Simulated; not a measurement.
Family: Si29H36 with surface Si-H replaced by Si-CH3. Isolated molecules, 0 K electronic values unless said otherwise. Each species was relaxed from one start; no search for lower structures was made at this level. All members: neutral, multiplicity 1. Level: PBE0-D3(BJ)/def2-SVP // PBE-D3(BJ)/def2-SVP, beside PBE-D3(BJ)/def2-SVP at the same geometries.  Orbital energies are measured against the vacuum level.

```json
[
 {"species": "Si29H36 nanodot", "LUMO, PBE (eV)": "-2.43", "LUMO, PBE0-D3(BJ) (eV)": "-1.82"},
 {"species": "Si29H35(CH3)1 nanodot, groups spread as far apart as possible", "LUMO, PBE (eV)": "-2.38", "LUMO, PBE0-D3(BJ) (eV)": "withheld"},
 {"species": "Si29H34(CH3)2 nanodot, groups spread as far apart as possible", "LUMO, PBE (eV)": "-2.35", "LUMO, PBE0-D3(BJ) (eV)": "-1.75"},
 {"species": "Si29H32(CH3)4 nanodot, groups spread as far apart as possible", "LUMO, PBE (eV)": "-2.28", "LUMO, PBE0-D3(BJ) (eV)": "-1.68"},
 {"species": "Si29H30(CH3)6 nanodot, groups spread as far apart as possible", "LUMO, PBE (eV)": "-2.21", "LUMO, PBE0-D3(BJ) (eV)": "-1.61"}
]
```

### Question
Fit y = a + b·x, y being the LUMO at the first level, to the 4 complete rows by least squares, with x = the PBE value in eV. Give a, b and the rms residual, and predict the withheld value.

### Answer
Means of the 4 rows: x̄ = -2.3175, ȳ = -1.715 eV. Σ(x − x̄)² = 0.026675 and Σ(x − x̄)(y − ȳ) = 0.02555, so b = 0.958 and a = ȳ − b·x̄ = 0.505 eV. The rms residual is 0.003 eV. At x = -2.38 the line gives -1.78 eV. The run for Si29H35(CH3)1 nanodot, groups spread as far apart as possible gave -1.78 eV, so the line is off by 0.00 eV, within twice the rms residual.

Codes: unnamed code.
